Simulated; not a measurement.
Reactions of `[CH3][Sn]([F])([F])[F]`.

Calculated with an electronic-structure code (gas phase, PBE0-D4/def2-TZVP geometries, no zero-point term in ΔE). CCSD(T)/CBS adds triple-zeta CCSD(T) − MP2 to the extrapolated MP2 energy (def2 sets, frozen cores). This one scheme is used for every species, atoms too. No spin–orbit coupling; open shells (•) take unrestricted orbitals. Spin–orbit coupling would lower the free atoms: a little for C, F; strongly for Sn. Elements past krypton have def2 core potentials. Bonds to Se, Sn are less sure, by a few kJ/mol each and by 10 to 20 or more in all where they break to atoms, as the def2 sets lack core-valence functions. Scalar relativity is left out up to krypton. One conformer a species, not always the lowest.

Q: Order these by ΔE at CCSD(T)/CBS, lowest first. (Best estimate.)
A. `[CH3][Sn]([F])([F])[F]` + H–F → `[F][Sn]([F])([F])[F]` + CH₄
B. `[CH3][Sn]([F])([F])[F]` + `C=C([SeH])CN` → `[F][Sn]([F])([F])[SeH]` + `C=C(C)CN`
C. `[CH3][Sn]([F])([F])[F]` → C• + 3 F• + 3 H• + Sn•
D. `[CH3][Sn]([F])([F])[F]` + `N#[C][SnH3]` → `[CH3][Sn]([F])([F])[C]#N` + `[F][SnH3]`
E. `[CH3][Sn]([F])([F])[F]` → `[CH2]` (triplet) + `[F][SnH]([F])[F]`
F. `[CH3][Sn]([F])([F])[F]` + HCl → `[CH3][Sn]([F])([F])[Cl]` + H–F
G. `[CH3][Sn]([F])([F])[F]` + `CNC(C)=O` → dimethylacetamide + `[F][SnH]([F])[F]`
H. `[CH3][Sn]([F])([F])[F]` + dimethylamine → `C[N](C)[Sn]([F])([F])[F]` + CH₄

A: B (-0.70 eV), F (-0.38 eV), A (-0.16 eV), H (0.00 eV), D (+0.21 eV), G (+0.86 eV), E (+5.08 eV), C (+30.09 eV).

Largest T1 diagnostic: 0.015, for `[F][Sn]([F])([F])[F]`.

Wall times of runs on species here (2 to 15 atoms): PBE0-D4/def2-TZVP relaxation (18 runs), 0.65 to 57 s each on 2 to 4 threads, plus one NVIDIA H100 GPU for 4 of the runs; PBE0-D4/def2-TZVP vibrational analysis (14 runs), 1.2 s to 5.4 min each on 2 to 4 threads, plus one NVIDIA H100 GPU for 3 of the runs. They ran on various AMD EPYC, Arm Neoverse and Intel Xeon processors (where recorded). Some hosts and some GPUs were shared, so the times are rough. The program was a development build.
